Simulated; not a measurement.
Isoelectronic series with 42 electrons, all held in the configuration [Kr] 4d5 5s1, which need not be the ground one along the series. Method: scalar-relativistic Kohn-Sham, r2SCAN, spin-unpolarised, spherical densities, finite nucleus; meta-GGA in the generalised Kohn-Sham scheme; Fermi nuclear charge, rms radius of each element as measured or else 0.836 A^(1/3) + 0.57 fm; computed with a radial shooting solver on a logarithmic mesh with Libxc functionals. Total energies (hartree) and orbital eigenvalues (hartree):

ion,E (hartree),4d,5s
Mo,-4049.12952,-0.13656,-0.14785
Sn8+,-6156.89938,-5.73043,-3.90909
Ce16+,-8764.3022,-15.93443,-10.77648
Dy24+,-11895.1849,-30.34414,-20.58035
W32+,-15582.5219,-48.90064,-33.39628
Pb40+,-19869.8110,-71.60732,-49.38608
Cf56+,-30496.2103,-129.6036,-91.95337
Sg64+,-37023.9627,-164.9923,-119.3599
Fl72+,-44555.6651,-204.7223,-151.7108

Estimate the row of Th48+.

Answer. E (hartree) -24814.4584; 4d -98.49358; 5s -68.79024.

Run times: 10 timed runs behind this needed 0.11 to 0.14 s of wall time each (median 0.12 s), on one thread (processor not recorded).
